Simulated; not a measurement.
Reactions of `[AlH2][B]([SiH3])[SiH3]`.

Gas-phase electronic energies from the program, PBE0-D4/def2-TZVP geometries. CCSD(T)/CBS is the MP2 limit (def2-TZVPP, def2-QZVPP) plus CCSD(T) − MP2 in def2-TZVPP, frozen cores. This one scheme is used for every species. One conformer a species, not always the lowest.

Q: Order these by ΔE at CCSD(T)/CBS, lowest first. (An estimate is asked.)
A. `[AlH2][B]([SiH3])[SiH3]` + `O[SiH2]O` → `O[SiH2][O][AlH2]` + `[SiH3]B[SiH3]`
B. `[AlH2][B]([SiH3])[SiH3]` + `C=C[SiH2]O` → `C=[C]([AlH2])[SiH2]O` + `[SiH3]B[SiH3]`
C. `[AlH2][B]([SiH3])[SiH3]` → `[SiH3][BH][AlH][SiH3]`
D. `[AlH2][B]([SiH3])[SiH3]` + SiH₄ → `[SiH3]B([SiH3])[SiH3]` + `[AlH3]`
E. `[AlH2][B]([SiH3])[SiH3]` + CH₃OH → `CO[B]([AlH2])[SiH3]` + SiH₄

A: A (-160.5 kJ/mol), E (-121.2 kJ/mol), B (-14.4 kJ/mol), C (-4.3 kJ/mol), D (+6.4 kJ/mol).

Largest T1 diagnostic: 0.015, for `CO[B]([AlH2])[SiH3]`.

Wall times of runs on species here: PBE0-D4/def2-TZVP vibrational analysis (9 runs), 6 s to 4 min each. They ran on 2 to 4 threads of various Arm Neoverse and Intel Xeon processors (where recorded). Some shared hosts; development build.
